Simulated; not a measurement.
Correlation energies from several functionals, in hartree. Species: K4+ [Ne] 3s2 3p3; H 1s1; Rf4+ [Rn] 5f14; Eu+ [Xe] 4f7 6s1. Calculated with a radial shooting solver on a logarithmic mesh with Libxc functionals: non-relativistic Kohn-Sham, PBE, spin-polarised, spherical densities, point nucleus. Every spin shell is full or empty, so the densities are truly spherical. Functionals are evaluated on that one density, not self-consistently.

functional       K4+           H     Rf4+      Eu+
PW92         -1.2617   -0.021956  -11.044  -6.1351
VWN5         -1.2682   -0.021915  -11.087  -6.1615
PZ           -1.2547   -0.022096  -11.058  -6.1277
Wigner      -0.71596           0  -5.4703  -3.2316
PBE         -0.57326  -0.0057073  -6.6535  -3.4994
PBEsol      -0.67496  -0.0076592  -7.3985  -3.9423
LYP         -0.63292           0  -5.6493  -3.2185
PW91        -0.63821  -0.0063223  -7.1181  -3.7719
AM05         -1.1451   -0.019181  -10.471  -5.7469
OP (B88)    -0.60547           0  -5.5863  -3.1345
TPSS        -0.57968           0  -6.6501  -3.4991
SCAN        -0.57419           0  -6.7086  -3.5394
B95         -0.69787           0  -8.3555  -4.3199

Run times: 4 timed runs behind this took 0.07 to 0.36 s of wall time each, on one thread (processor not recorded).
